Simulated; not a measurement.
Q: U, 92 electrons, occupied as [Rn] 5f4 7s2 (not the ground configuration). All-electron calculation, scalar-relativistic Kohn-Sham, LDA (Slater exchange, Perdew-Wang correlation), spin-polarised, spherical densities, finite nucleus; open shells are filled with parallel spins first (spin-orbit coupling, left out, can overturn this in heavy ions); Fermi nuclear charge, rms radius 5.8571 fm. Program: a radial shooting solver on a logarithmic mesh with Libxc functionals. Some entries of the table are withheld. Estimate them.

orbital  occ.  eigenvalue (Ry)  r(max) (bohr)
1s down     1        -8513.361       0.008138
1s up       1        -8513.361       0.008138
2s up       1        -1591.866        0.04835
2s down     1        -1591.865        0.04835
2p up       3        -1324.108        0.04128
2p down     3        -1324.107        0.04128
3s up       1        -401.6932         0.1368
3s down     1        -401.6716         0.1368
3p up       3        -327.3189         0.1395
3p down     3        -327.2966         0.1395
3d up       5        -262.4221         0.1140
3d down     5        -262.4043         0.1140
4s up       1        -102.0574         0.3046
4s down     1        -102.0410         0.3046
4p up       3        -77.74056         0.3255
4p down     3        -77.72549         0.3255
4d up       5        -53.17287         0.3286
4d down     5        -53.15647         0.3286
4f up       7        -27.11333         0.2852
4f down     7        -27.09014         0.2852
5s up       1        -22.49495         0.6332
5s down     1        -22.41790         0.6327
5p up       3        -14.96569         0.7039
5p down     3        -14.86570         0.7031
5d up       5         -7.04150         0.7981
5d down     5         -6.91604         0.7964
6s up       1              (1)          1.354
6s down     1              (2)          1.355
6p up       3              (3)          1.625
6p down     3              (4)          1.634
7s up       1         -0.30172          3.532
7s down     1         -0.27545          3.636
5f up       4         -0.10936            (5)

A: 
(1) 6s up eigenvalue (Ry): -3.38723
(2) 6s down eigenvalue (Ry): -3.24631
(3) 6p up eigenvalue (Ry): -1.61449
(4) 6p down eigenvalue (Ry): -1.50036
(5) 5f up r(max) (bohr): 1.080

The calculation behind this took 0.39 s (wall time) on one thread (processor not recorded).
